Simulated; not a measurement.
A set of 12 reactions (ligand exchange), with CCSD(T)/CBS values in kJ/mol:

| reaction | ΔE |
| --- | --- |
| `[F][Sn]([F])([F])[I]` + HCl → `[F][Sn]([F])([Cl])[I]` + H–F | -40.4 |
| `C[O][Ge][F]` + H–F → `[F][Ge][F]` + CH₃OH | -16.6 |
| `[SiH3][SiH2]I` + NH₃ → `N[SiH2]I` + SiH₄ | -52.1 |
| `O[SiH2][SiH2][ZnH]` + `O=CO` → `O=CO[SiH2][SiH2]O` + `[ZnH2]` | -57.1 |
| `[SiH3]O[CH2][ZnH]` + `OCF` → `FC[O][ZnH]` + `CO[SiH3]` | -101.3 |
| `BN(C)[SiH2]N` + H₂S → `BN(C)[SiH2]S` + NH₃ | -1.5 |
| `[OH][Ge][O][SiH3]` + HCl → `[SiH3][O][Ge][Cl]` + H₂O | -38.0 |
| `FCOB[SiH2]S` + NH₃ → `NBOCF` + `[SiH3]S` | -141.3 |
| `BN=C=O` + `BNC` → `BN(B)C` + `N=C=O` | 12.2 |
| `C[O][Al]([Cl])[Cl]` + CH₃SH → `C[S][Al]([Cl])[Cl]` + CH₃OH | 23.4 |
| `C[SiH2][Ga]([F])[Cl]` + `O=C/C=C\O` → `[F][Ga-]1([Cl])[O]C=CC=[O+]1` + `C[SiH3]` | -129.7 |
| `C=[CH][In]([Cl])[Cl]` + `O[SiH3]` → `[SiH3][O][In]([Cl])[Cl]` + `C=C` | -39.5 |

Computed with an electronic-structure code on PBE0-D4/def2-TZVP structures; ΔE is electronic, products minus reactants. CBS: MP2 limit from def2 TZ/QZ plus the TZ coupled-cluster correction, frozen cores. This one scheme is used for every species. DFT in def2-TZVPP. B3LYP here is the variant with VWN-RPA as its local correlation; programs differ in this. def2 core potentials past Kr. For Ga, Ge, I, In, Sn outer-core shells are correlated without core-valence functions, which leaves a few kJ/mol of doubt a bond. Scalar relativity is left out up to krypton. One conformer a species, not always the lowest.

(1) Give the mean, mean absolute and largest difference (level minus CCSD(T)/CBS, kJ/mol) for: PBE0-D4, B3LYP-D4, B2PLYP, r2SCAN, PBE0, B3LYP, MP2/def2-TZVPP, SCS-MP2/def2-TZVPP, CCSD/def2-TZVPP, CCSD(T)/def2-TZVPP, HF/def2-QZVPP, MP2/def2-QZVPP, SCS-MP2/def2-QZVPP, CCSD/CBS(def2). (Best estimate.)

The largest T1 diagnostic in the set is 0.018, for `O=C/C=C\O` (customary mark 0.02).

CCSD(T)/CBS is a level of theory with its own doubt, and the functionals carry their triple-zeta basis error, so these figures describe this set and don't rank the functionals.

Answers

(1) Computed: 
```csv
level,mean,mean absolute,largest
PBE0-D4,3.5,7.4,15.7
B3LYP-D4,1.2,4.5,9.8
B2PLYP,0.7,5.1,-8.7
r2SCAN,1.4,4.1,9.1
PBE0,4.6,7.9,20.6
B3LYP,3.2,8.0,15.6
MP2/def2-TZVPP,-1.1,4.8,-11.4
SCS-MP2/def2-TZVPP,-1.7,6.3,-16.7
CCSD/def2-TZVPP,-0.1,5.0,-15.5
CCSD(T)/def2-TZVPP,0.5,3.4,-11.4
HF/def2-QZVPP,-8.7,16.8,-46.8
MP2/def2-QZVPP,-1.6,3.3,-7.8
SCS-MP2/def2-QZVPP,-2.2,4.8,-11.0
CCSD/CBS(def2),-0.6,1.9,-4.0
```

Wall times of runs on species here (2 to 14 atoms): PBE0-D4/def2-TZVPP single point (43 runs), 0.15 to 17 s each on 2 to 4 threads, plus one NVIDIA H100 GPU for 3 of the runs; CCSD(T)/def2-TZVPP single point (39 runs), 0.25 s to 4.6 min each on 2 to 4 threads, plus one NVIDIA H100 GPU for 6 of the runs; MP2/def2-QZVPP single point (25 runs), 3.3 to 45 s each on 2 to 4 threads, plus one NVIDIA H100 GPU for 5 of the runs; PBE0-D4/def2-TZVP vibrational analysis (36 runs), 0.8 s to 4.3 min each on 2 to 4 threads, plus one NVIDIA H100 GPU for 3 of the runs. They ran on various AMD EPYC, Arm Neoverse and Intel Xeon processors (where recorded). Some hosts and some GPUs were shared with other jobs. The program was a development build.
